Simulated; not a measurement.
The numbers below are computed, except where a source is named.
All-electron atom: Pu LIX in [Ar] 3d10 4s1 4p6 5s1 (not the ground configuration). Level of theory: Dirac Kohn-Sham, LDA (Slater exchange, Perdew-Zunger correlation), spin-unpolarised, spherical densities, finite nucleus; Fermi nuclear charge, rms radius 5.8948 fm (a radial shooting solver on a logarithmic mesh with Libxc functionals).

Spin-orbit splittings of the eigenvalues, e(l+1/2) - e(l-1/2), with zeta = 2 splitting/(2l+1) and mean radii in bohr:

| shell | occ. | splitting (eV) | zeta (eV) | <r> j=l-1/2 | <r> j=l+1/2 |
|---|---|---|---|---|---|
| 2p | 6 | 4265 | 2843 | 0.04409 | 0.05455 |
| 3p | 6 | 1024 | 682.6 | 0.1316 | 0.1494 |
| 3d | 10 | 208.4 | 83.36 | 0.1283 | 0.1335 |
| 4p | 6 | 349.1 | 232.7 | 0.2754 | 0.3010 |
| 4d | 0 | 71.79 | 28.72 | 0.2867 | 0.2936 |
| 4f | 0 | 23.18 | 6.623 | 0.2636 | 0.2666 |
| 5p | 0 | 157.7 | 105.1 | 0.4733 | 0.5064 |

The run behind this took 0.13 s of wall time on one thread (processor not recorded).
